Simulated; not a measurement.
The gradient vanishes at this geometry of TiH4 (point group C4v).

```xyz
5

Ti     0.0000     0.0000     0.5147
H      1.5676     0.0000    -0.1287
H      0.0000     1.5676    -0.1287
H     -1.5676     0.0000    -0.1287
H      0.0000    -1.5676    -0.1287
```
Charge 0, spin multiplicity 1.

### Question
Minimum or saddle, according to Hartree-Fock/def2-TZVP, restricted?

### Answer
Saddle of order 3, 358i, 156i, 156i cm⁻¹. Vibrational wavenumbers (cm⁻¹): 358i, 156i, 156i, 649, 861, 1699 (the lowest ones). The lowest imaginary mode moves mainly H2, H3, H4, H5. Stepping along it and relaxing lowers the energy by 142.6 kJ/mol: the bonds are kept, in a shape that is tetrahedral (that point against this one: sorted bond angles differing by up to 28°), and the point group is then Td (minimum).
